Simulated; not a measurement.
Correlation energies from several functionals, in hartree. Species: Cd [Kr] 4d10 5s2; Ar [Ar]; Bk4+ [Rn] 5f7; Hs2+ [Rn] 5f14 6d5 7s1. Calculated with a radial shooting solver on a logarithmic mesh with Libxc functionals: non-relativistic Kohn-Sham, exchange-only LDA, spin-polarised, spherical densities, point nucleus. Every spin shell is full or empty, so the densities are truly spherical. Functionals are evaluated on that one density, not self-consistently.

| functional | Cd | Ar | Bk4+ | Hs2+ |
|---|---|---|---|---|
| PW92 | -4.5479 | -1.4215 | -10.083 | -11.556 |
| VWN5 | -4.5677 | -1.4279 | -10.123 | -11.601 |
| Wigner | -2.5592 | -0.92919 | -4.9888 | -5.6333 |
| Chachiyo | -4.4868 | -1.3957 | -9.9732 | -11.440 |
| PBE | -2.5306 | -0.70168 | -6.0042 | -6.9882 |
| PBEsol | -2.8675 | -0.81494 | -6.6966 | -7.7685 |
| LYP | -2.4236 | -0.75078 | -5.1595 | -5.8868 |
| PW91 | -2.7338 | -0.76605 | -6.4353 | -7.4723 |
| AM05 | -4.2319 | -1.2911 | -9.5426 | -10.967 |
| OP (B88) | -2.3486 | -0.72428 | -5.0859 | -5.8054 |
| TPSS | -2.5334 | -0.70612 | -6.0013 | -6.9773 |
| revTPSS | -2.5661 | -0.72348 | -6.0436 | -7.0226 |

Run times: 4 timed runs behind this took 0.1 to 0.3 s of wall time each, on one thread (processor not recorded).
